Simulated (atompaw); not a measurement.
# thallium (Tl): PAW (atompaw) pseudisation with LDA (PW92), scalar-relativistic reference atom.

| Property | Result |
| --- | --- |
| Element | thallium (Tl) |
| Generator | atompaw 4.2.0.5 |
| Type | PAW |
| Functional | LDA (PW92) |
| Relativity | scalar-relativistic |
| Frozen core | [Xe] 4f14 5d10 |
| Valence charge | 3 |
| Reference configuration | 6s2 6p1 |
| Partial waves | 6s (bound); 6s channel at 0.35 Ry; 6p (bound); 6p channel at 2 Ry |
| Local potential | troulliermartins scheme with l = 2 at -0.5 Ry, radius 2.40 bohr |
| Core correction | smooth core density matched at 1.95 bohr |
| Augmentation charge | sinc compensation charge, radius 2.20 bohr; PAW radius 2.80 bohr; waves and projectors: bloechl |

Question: Does the generator finish with these settings?

Answer: No. atompaw 4.2.0.5 stopped with "atompaw: terminating projector 1000": the iteration for the Blöchl projector did not settle.

Run time: the atompaw run behind this lasted 17 s of wall time on one thread (processor not recorded).
